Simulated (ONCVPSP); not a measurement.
# Ac (Z = 89), ONCV: configuration errors across variants

ONCVPSP 4.0.1 input, shortened (lines: element, Z, core and valence counts, functional; n l f; lmax; l rc ep ncon nbas qcut; lloc lpopt rc5 dvloc0; l nproj debl; icmod fcfact rcfact), LDA (Perdew-Wang 92), fully relativistic:

```
  Ac 89.00   13    3  -001012      upf
    1    0    2.00
    2    0    2.00
    2    1    6.00
    3    0    2.00
    3    1    6.00
    3    2   10.00
    4    0    2.00
    4    1    6.00
    4    2   10.00
    4    3   14.00
    5    0    2.00
    5    1    6.00
    5    2   10.00
    6    0    2.00
    6    1    6.00
    6    2    1.00
    3
    0    2.55    0.00    5    9    5.00
    1    2.00    0.00    3    6    3.70
    2    4.00    0.00    4    9    3.40
    3    4.20    0.19    4    7    2.50
    4    5    1.25    6.00
    0    2    2.60
    1    2    0.50
    2    1    3.20
    3    1    1.60
    3    4.00    1.65
```

Open shells are filled in proportion to 2j + 1.

In the s channel the program set the typed energies aside and used -1.953, 0.050 Ha. In the p channel the program set the typed energies aside and used -1.134, 0.250 Ha (j = l + 1/2; the other j can differ). In the f channel the program set the typed energies aside and used -0.442 Ha (j = l + 1/2; the other j can differ).

All-electron excitation energies from the reference (eV): (1) 6s2 6p6 6d1 7s2 -17.957; (2) 6s2 6p6 6d1 7s1 -11.508; (3) 6s2 6p6 6d0 17.214.

A true bound ghost makes a file unfit for plane-wave use even where its test errors are small: the radial tests pick states by their node count and pass the ghost by.

Errors AE − PS in meV (a dash: test not solved or not reliable):

| change | (1) | (2) | (3) | bound ghosts | GHOST(+) flags above zero |
| --- | --- | --- | --- | --- | --- |
| base | -9.4 | -3.6 | -17 | s | p3/2, f7/2, p1/2, f5/2 |
| p: rc 1.42 | -9.6 | -3.6 | -16 | s, p3/2 | f7/2, p1/2, f5/2 |
| p: rc 1.58 | -9.7 | -3.6 | -16 | s | p3/2, f7/2, f5/2 |
| p: rc 1.74 | -9.6 | -3.6 | -16 | s | p3/2, f7/2, p1/2, f5/2 |
| p: rc 1.92 | -9.6 | -3.6 | -17 | s | p3/2, f7/2, p1/2, f5/2 |
| p: rc 2.02 | -9.4 | -3.6 | -17 | s | p3/2, f7/2, p1/2, f5/2 |
| p: rc 2.26 | -8.9 | -3.4 | -17 | s | p3/2, f7/2, f5/2 |
| p: rc 2.4 | -8.7 | -3.3 | -17 | s | p3/2, f7/2, p1/2, f5/2 |
| p: rc 2.6 | -8.2 | -3.1 | -16 | s | p3/2, f7/2, p1/2, f5/2 |
| p: rc 2.76 | -8.1 | -3.0 | -16 | s | p3/2, f7/2, p1/2, f5/2 |

(1) Give the same row for: p: rc 2.94.

Results:

(1) -7.9, -3.0, -15; bound ghosts: s; GHOST(+) flags above zero: p3/2, f7/2, p1/2, f5/2.

Cost: 11 timed runs behind this took 7.4 to 7.9 s of wall time each (median 7.6 s), on one thread (processor not recorded).
